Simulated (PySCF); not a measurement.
Gas-phase reaction: 4 H₂Te + 2 C₃H₄ (propyne) + 2 CH₃OCH₃ ⇌ 4 Te(CH₃)₂ + CH₃COOH

Computed with PySCF and rigid-rotor harmonic-oscillator thermochemistry at 1 bar. † marks an energy on the PBE0/def2-TZVP geometry and frequencies. MP2 freezes the core. All species are closed-shell singlets. Te: scalar-relativistic def2 core potential, no spin-orbit coupling. MP2 isn't extrapolated to the basis-set limit; its ΔH°(298 K) is -548.9 kJ in def2-SVP and -650.9 kJ in def2-TZVPP. The harmonic model lacks anharmonicity and excited electronic states, which grow with temperature; levels with a mode under 35 cm⁻¹ are left out. Internal rotation in CH₃OCH₃, CH₃COOH is treated as a harmonic vibration of one conformer, which makes the entropy rough. Soft modes under 120 cm⁻¹ make the harmonic entropy rough for Te(CH₃)₂.

ΔH° and ΔS° at 298 K: BLYP/def2-TZVP† -518 kJ, -390 J/K; HF/def2-TZVP† -486 kJ, -390 J/K; M06-2X/def2-TZVP† -610 kJ, -390 J/K; MP2/def2-TZVPP† -651 kJ, -390 J/K.

Task: With the heat capacities included, give log10 K (1 bar) at 500, 600, 800, 1200, 2500 K from BLYP/def2-TZVP†, HF/def2-TZVP†, M06-2X/def2-TZVP†, MP2/def2-TZVPP†.

Result: 
```csv
T (K),BLYP/def2-TZVP†,HF/def2-TZVP†,M06-2X/def2-TZVP†,MP2/def2-TZVPP†
500,33.8,30.4,43.5,47.7
600,24.8,22.1,32.9,36.4
800,13.8,11.7,19.8,22.5
1200,2.8,1.4,6.9,8.6
2500,-8.0,-8.7,-6.1,-5.2
```
